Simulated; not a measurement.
The numbers below are computed, except where a source is named.
Correlation energies from several functionals, in hartree. Species: Bi [Hg] 6p3; Og [Rn] 5f14 6d10 7s2 7p6; Sn2+ [Kr] 4d10 5s2; Kr34+ [He]; Pb3+ [Xe] 4f14 5d10 6s1. Code: a radial shooting solver on a logarithmic mesh with Libxc functionals. Model: non-relativistic Kohn-Sham, PBE, spin-polarised, spherical densities, point nucleus. Every spin shell is full or empty, so the densities are truly spherical. Functionals are evaluated on that one density, not self-consistently.

| functional | Bi | Og | Sn2+ | Kr34+ | Pb3+ |
|---|---|---|---|---|---|
| PW92 | -8.6277 | -12.886 | -4.6736 | -0.27728 | -8.4093 |
| PZ | -8.6340 | -12.908 | -4.6721 | -0.27857 | -8.4161 |
| Chachiyo | -8.5332 | -12.761 | -4.6130 | -0.27613 | -8.3196 |
| PBEsol | -5.6973 | -8.7232 | -2.9392 | -0.063039 | -5.5344 |
| LYP | -4.4765 | -6.5808 | -2.4754 | -0.049957 | -4.3572 |
| PW91 | -5.4605 | -8.3903 | -2.8085 | -0.072923 | -5.3119 |
| AM05 | -8.1365 | -12.236 | -4.3544 | -0.24157 | -7.9326 |
| OP (B88) | -4.3855 | -6.4979 | -2.4048 | -0.082649 | -4.2827 |
| TPSS | -5.0872 | -7.8527 | -2.5999 | -0.049230 | -4.9465 |
| revTPSS | -5.1309 | -7.9072 | -2.6302 | -0.051016 | -4.9845 |
| SCAN | -5.1222 | -7.9069 | -2.5950 | -0.045547 | -4.9670 |
| r2SCAN | -5.1400 | -7.9113 | -2.6105 | -0.045547 | -4.9813 |
| B95 | -6.3091 | -9.8547 | -3.1791 | -0.10080 | -6.1610 |
| Tao-Mo | -4.9765 | -7.7220 | -2.5108 | -0.033579 | -4.8420 |

Time and hardware: 5 timed runs behind this needed 0.04 to 0.3 s of wall time each (median 0.24 s), on one thread (processor not recorded).
